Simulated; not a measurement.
Charge is removed step by step from the 4f down level of neutral flerovium, starting from [Xe] 4f(up 7, down 7) 5d10 5f14 6s2 6p6 6d10 7s2 7p2. Calculated with a radial shooting solver on a logarithmic mesh with Libxc functionals: non-relativistic Kohn-Sham, TPSS, spin-polarised, spherical densities, point nucleus; open shells are filled with parallel spins first (spin-orbit coupling, left out, can overturn this in heavy ions); meta-GGA in the generalised Kohn-Sham scheme; relativity is left out, which matters for an element this heavy.

[
 {"removed (e)": "0", "E - E(0) (eV)": "0.000", "eigenvalue (eV)": "-1172.5", "E minus straight line (eV)": "0.000"},
 {"removed (e)": "0.1", "E - E(0) (eV)": "117.50", "eigenvalue (eV)": "-1177.5", "E minus straight line (eV)": "-2.306"},
 {"removed (e)": "0.2", "E - E(0) (eV)": "235.50", "eigenvalue (eV)": "-1182.6", "E minus straight line (eV)": "-4.106"},
 {"removed (e)": "0.3", "E - E(0) (eV)": "354.01", "eigenvalue (eV)": "-1187.7", "E minus straight line (eV)": "-5.398"},
 {"removed (e)": "0.4", "E - E(0) (eV)": "473.04", "eigenvalue (eV)": "-1192.8", "E minus straight line (eV)": "-6.180"},
 {"removed (e)": "0.5", "E - E(0) (eV)": "592.57", "eigenvalue (eV)": "-1197.9", "E minus straight line (eV)": "-6.447"},
 {"removed (e)": "0.6", "E - E(0) (eV)": "712.63", "eigenvalue (eV)": "-1203.1", "E minus straight line (eV)": "-6.199"},
 {"removed (e)": "0.7", "E - E(0) (eV)": "833.20", "eigenvalue (eV)": "-1208.3", "E minus straight line (eV)": "-5.433"},
 {"removed (e)": "0.8", "E - E(0) (eV)": "954.29", "eigenvalue (eV)": "-1213.5", "E minus straight line (eV)": "-4.146"},
 {"removed (e)": "0.9", "E - E(0) (eV)": "1075.9", "eigenvalue (eV)": "-1218.8", "E minus straight line (eV)": "-2.335"},
 {"removed (e)": "1", "E - E(0) (eV)": "1198.0", "eigenvalue (eV)": "-1224.0", "E minus straight line (eV)": "0.000"}
]

Removing the whole electron costs 1198.0 eV by Delta-SCF, against 1172.5 eV from minus the eigenvalue at the starting occupation. Slater's transition state (half an electron removed) gives 1197.9 eV. Integrating minus the eigenvalue over the occupation (Janak's theorem) gives 1198.0 eV. The mean slope of the eigenvalue, de/dn, is 51.6 eV per electron.

Cost: 11 timed runs behind this took 0.32 to 0.36 s of wall time each (median 0.35 s), on one thread (processor not recorded).
